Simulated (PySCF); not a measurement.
Field gradients at the hydrogen positions

Species: C5H9NSSi.
Structure used (GFN2-xTB), in Å, numbered top down from 1:
```xyz
17
C5H9NSSi angstrom
N      3.264   -1.576    0.186
C      2.297   -1.027   -0.077
C      1.065   -0.335   -0.384
C     -0.106   -1.114    0.237
C     -1.468   -0.646   -0.279
Si    -1.804    1.183    0.122
S     -0.065    2.228   -0.578
C      1.192    1.103    0.126
H      0.955   -0.315   -1.476
H      0.026   -2.175    0.006
H     -0.063   -1.011    1.325
H     -2.240   -1.279    0.159
H     -1.511   -0.804   -1.359
H     -2.914    1.743   -0.628
H     -1.903    1.375    1.569
H      1.118    1.136    1.213
H      2.151    1.527   -0.173
```

Level: PBE0/pcSseg-1 (PySCF, non-relativistic); Q(2H) = 0.00286 b; rigid geometry, the same for H and D, with no vibrational averaging.

Question: Rank these positions by the coupling χzz of a deuteron there, largest first.
A. H13 (methylene hydrogen)
B. H9 (methine hydrogen)
C. H10 (methylene hydrogen)
D. H12 (methylene hydrogen)
E. H15 (Si–H hydrogen)
F. H14 (Si–H hydrogen)

Answer: D (210 kHz), A (206 kHz), C (198 kHz), B (191 kHz), F (114 kHz), E (109 kHz).

Q: What are Vzz, η and χzz (234.96 MHz × Q × Vzz) at all hydrogens?

A: 
```tsv
atom	bonded to	bond length (Å)	Vzz (au)	η	χzz (kHz)
H9	C3	1.098	0.2847	0.02	191
H10	C4	1.094	0.2944	0.04	198
H11	C4	1.094	0.2964	0.02	199
H12	C5	1.091	0.3126	0.03	210
H13	C5	1.093	0.3065	0.04	206
H14	Si6	1.451	0.1702	0.02	114
H15	Si6	1.463	0.1622	0.01	109
H16	C8	1.090	0.3010	0.02	202
H17	C8	1.090	0.3000	0.05	202
```

Q: Average by the element that carries the hydrogen.

A: on C: 201 kHz over 7 positions, mean bond length 1.093 Å; on Si: 112 kHz over 2 positions, mean bond length 1.457 Å.

Geometry: GFN2-xTB, one conformer, isolated molecule. GFN2-xTB bond lengths can be off by several hundredths of an ångström, more for odd bonds, and the gradients follow them. These gradients aren't converged with respect to the basis.

The run behind these numbers computed NMR shieldings as well. Time: 30 s of wall time; peak memory 0.95 GiB. Hardware: one thread of an Arm Neoverse V1, shared host.
